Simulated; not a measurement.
Start from `ClC[SiH2]Br` and change one atom or group to get `B[SiH2]CCl`.

PBE0-D4/def2-TZVP geometries, multiplicity 1. Each molecule was computed in one conformer, which needn't be the lowest.

Scalar relativity is left out up to krypton.

```csv
property,`ClC[SiH2]Br`
HOMO energy (B3LYP/def2-TZVPP) / eV,-7.98
HOMO energy (ωB97M-V/def2-TZVPP) / eV,-10.45
HOMO energy (PBE0/def2-TZVPP) / eV,-8.22
HOMO–LUMO gap (PBE/def2-TZVPP) / eV,5.68
size of the dipole moment (B3LYP/def2-TZVPP) / D,2.20
LUMO energy (B3LYP/def2-TZVPP) / eV,-0.51
```

Task: Give the same properties after the change, and the shifts. (Best estimate.)

Result: Computed: 
```csv
property,`B[SiH2]CCl`,shift
HOMO energy (B3LYP/def2-TZVPP) / eV,-7.57,0.41
HOMO energy (ωB97M-V/def2-TZVPP) / eV,-9.92,0.53
HOMO energy (PBE0/def2-TZVPP) / eV,-7.75,0.47
HOMO–LUMO gap (PBE/def2-TZVPP) / eV,4.60,-1.08
size of the dipole moment (B3LYP/def2-TZVPP) / D,2.19,-0.01
LUMO energy (B3LYP/def2-TZVPP) / eV,-1.16,-0.65
```

With PBE0 the HOMO rises by 0.47 eV and the LUMO falls by 0.68 eV, so the gap narrows by about 1.15 eV. PBE moves the HOMO by 0.35 eV and ωB97M-V by 0.53 eV. Dipoles are sizes alone; their direction can turn.

B3LYP here is the variant with VWN-RPA as its local correlation; programs differ in this.

Spin–orbit coupling is left out; it splits and shifts lone-pair levels of the heavy atoms by tenths of an eV.

Positive LUMOs are unbound, so they and the gaps depend on the basis.

Wall-clock times of runs on species here (8 to 10 atoms): PBE0-D4/def2-TZVPP single point (2 runs), 3.2 to 4.1 s each on 2 to 4 threads; wB97M-V/def2-TZVPP single point (2 runs), 11 to 17 s each on 2 to 4 threads; PBE0-D4/def2-TZVP relaxation (2 runs), 23 to 49 s each on 2 to 4 threads; PBE0-D4/def2-TZVP vibrational analysis, 2.9 min on 2 threads. They ran on Arm Neoverse V1 or Arm Neoverse V2. The hosts were shared, and the program was a development build.
